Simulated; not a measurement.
Compare A (`C=[CH][Al]([F])[F]`) with its isomer B (`FC(F)=[CH][AlH2]`).

Isolated molecules relaxed with PBE0-D4/def2-TZVP; ΔE leaves out vibrations. CCSD(T)/CBS adds triple-zeta CCSD(T) − MP2 to the extrapolated MP2 energy (def2 sets, frozen cores). DFT in def2-TZVPP. B3LYP here is the variant with VWN-RPA as its local correlation; programs differ in this. Each species was taken in one conformer, which may not be the lowest.

(1) Which is lower in electronic energy at CCSD(T)/CBS, and by how much? (An estimate is asked.)

(2) Give E(B) − E(A) in kcal/mol with r2SCAN-D4, LDA (SPW92), B3LYP-D4, HF/def2-TZVPP, BLYP-D4, CCSD/def2-TZVPP, B3LYP. (An estimate is asked.)

(3) Does the order hold for the free energy at 298.15 K (harmonic terms from PBE0-D4)? (An estimate is asked.)

Largest T1 diagnostic: 0.013.

Answers

(1) The program gave: A, by 119.6 kcal/mol.

(2) Computed: r2SCAN-D4 111.4, LDA (SPW92) 101.8, B3LYP-D4 113.6, HF/def2-TZVPP 115.4, BLYP-D4 112.0, CCSD/def2-TZVPP 117.4, B3LYP 113.5. None reverses the order clearly.

(3) The calculation gave: Yes: G(B) − G(A) = +115.7 kcal/mol, for one conformer each.

From BLYP to BHLYP (50 % exact exchange), in def2-TZVPP and without D4, E(B) − E(A) moves by +3.8 kcal/mol. Leaving LDA and LC-ωPBE aside and taking each functional with its dispersion term where it has one, the values, not all of them listed here, spread over 9.9 kcal/mol, from PBE-D4 to B2PLYP. LDA lies −4.9 kcal/mol from PBE without D4.

Wall-clock times of runs on species here (8 atoms): BLYP-D4/def2-TZVPP single point (2 runs), 1.9 to 2.5 s each; PBE0-D4/def2-TZVPP single point (2 runs), 3 to 3.3 s each; r2SCAN-D4/def2-TZVPP single point (2 runs), 4.5 to 6.5 s each; PBE0-D4/def2-TZVP vibrational analysis (2 runs), 1.9 to 2.3 min each. They ran on 2 threads of Arm Neoverse V1 (where recorded). Some hosts were shared, so the times are rough. The program was a development build.
